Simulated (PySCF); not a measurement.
**Finite-field polarisability of Ne²⁺ (neon, charge +2)**

[He] 2s2 2p4, high-spin 3P determinant. Computed with PySCF 2.14 in aug-cc-pVTZ with one added diffuse shell each of s, p, d, f type (6s5p4d3f, 62 functions), with the non-relativistic Hamiltonian (point nucleus). Frozen: 1s2. Energy changes in a uniform field (μhartree):

| axis | F (au) | HF | MP2 | CCSD | CCSD(T) |
| --- | --- | --- | --- | --- | --- |
| x | 0.015 | -102.028 | -102.548 | -102.415 | -102.514 |
| x | 0.03 | -408.126 | -410.213 | -409.684 | -410.079 |
| y | 0.017 | -98.859 | -101.591 | -101.979 | -102.180 |
| y | 0.034 | -395.516 | -406.454 | -408.008 | -408.811 |

By symmetry the remaining axis equals x.

(1) Derive α along x at CCSD(T) from the two fields.

(2) And the mean polarisability at each level?

Answers

(1) With ΔE = −αF²/2 − γF⁴/24, α = −(16 ΔE(F) − ΔE(2F))/(6F²) = 0.9112 bohr³.

(2) The components xx, yy, zz at CCSD(T) are 0.9112, 0.7071, 0.9112, the third axis being equal by symmetry to one of the two computed. Means: HF 0.8326, MP2 0.8420, CCSD 0.8421, CCSD(T) 0.8432 bohr³.
